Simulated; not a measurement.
Geometry (Å), basis 6-31G*:
```xyz
3

Al     0.94668    -0.76102    -0.72916
O      2.13011     0.02149    -1.54771
Br    -0.83851     0.27775     0.62459
```

Output of a run of the program:

```
Functional definition: PBE0
integrals: 0.02 GiB planned
621 factors; integrals over basis functions are off by at most 8.5e-4 eV
mean field: 0.35 GiB planned
mean field evaluation 1: about -78668.4805 eV, gradient 2.3e1 eV
mean field evaluation 2: about -78624.6249 eV, gradient 9.6e1 eV
mean field evaluation 4: about -78670.9058 eV, gradient 3.6e0 eV
mean field evaluation 8: about -78670.9575 eV, gradient 6.4e-2 eV
mean field evaluation 16: about -78670.9576 eV, gradient 2.4e-4 eV
mean field -78670.95756660 eV, -2891.1043654824 hartree, gradient 2.8e-5 eV, S^2 0.755418; 0 other end points of the search recorded, 0 dependent functions left out
reference -78670.95759246 eV, -2891.1043664325 hartree; 29, 28 occupied and 40, 41 virtual orbitals, 621 factors
Total energy: -78670.95759246 eV, -2891.1043664325 hartree
```

Question: Write an input that produces this run.

Answer: This is not unique; one that fits is 
Input:
```yaml
crystal:
  periodic: [false, false, false]
  atoms:
    - {symbol: Al, position_ang: [0.94667955, -0.76101711, -0.72915767]}
    - {symbol: O, position_ang: [2.13011332, 0.02149226, -1.54771007]}
    - {symbol: Br, position_ang: [-0.83850687, 0.27775098, 0.62459230]}
basis:
  gaussian:
    orbitals: 6-31G*
hamiltonian:
  xc: {name: PBE0}
total_charge: -1
magnetization: {spin_polarized: true, initial_magnetization: 1}
```
